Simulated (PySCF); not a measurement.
Geometry:
```tsv
atom	x (Å)	y (Å)	z (Å)
In1	0.148	0.293	-2.031
N2	0.172	0.310	0.358
C3	0.950	-0.809	0.876
C4	-1.186	0.358	0.888
H5	0.649	1.182	0.586
H6	1.972	-0.767	0.476
H7	0.495	-1.753	0.541
H8	0.993	-0.814	1.980
H9	-1.204	0.391	1.992
H10	-1.708	1.240	0.492
H11	-1.735	-0.536	0.558
H12	1.880	0.314	-2.250
H13	-0.748	1.776	-2.240
H14	-0.696	-1.228	-2.183
```

- NMR shieldings at KT2/pcSseg-1 (def2-TZVP on In)/GIAO
- geometry from PBE0-D3(BJ)/def2-SVP
- program: PySCF
- scalar relativity only through the core potential, rapidly exchanging positions averaged, no solvent, one conformer

Shifts are taken against calculated references (same method and geometry level): TMS for $^{13}$C and $^{1}$H; NH3 for $^{15}$N.

```
              atoms   nucleus  count  δ (ppm)
                 N2  $^{15}$N      1     46.3
        H12/H13/H14   $^{1}$H      3        ?
              C3/C4  $^{13}$C      2        ?
H6/H7/H8/H9/H10/H11   $^{1}$H      6     2.52
                 H5   $^{1}$H      1     1.11
```

Q: Complete the table.

A: 
- C3/C4: 41.6 ppm, carbon bonded to N, 3 H
- H12/H13/H14: 5.19 ppm, hydrogen on a In bonded to N

In is described by an effective core potential, so it has no shielding of its own here; spin–orbit effects on the atoms bonded to it, which can be large, are absent, and the values of these neighbours are rough. OH and NH positions are those of a molecule without intermolecular hydrogen bonds; in solution they move with solvent, concentration and temperature, and exchange usually removes their couplings. Shifts are as computed, not scaled to solution data. Of 1309 compounds with measured shifts, 239 miss one by over three times the rms of a fit or turn the order of signals round; such compounds aren't used in these exercises. Experimental scales use liquid or dissolved standards, which lie at an offset from isolated NH3 (liquid NH3: subtract about 20 ppm).

Run time: the KT2/pcSseg-1 In:def2-TZVP NMR shielding run behind this (14 atoms in its input) took 23 s on one thread of Arm Neoverse V1, with a peak memory of 0.87 GiB. The host was shared with other jobs.
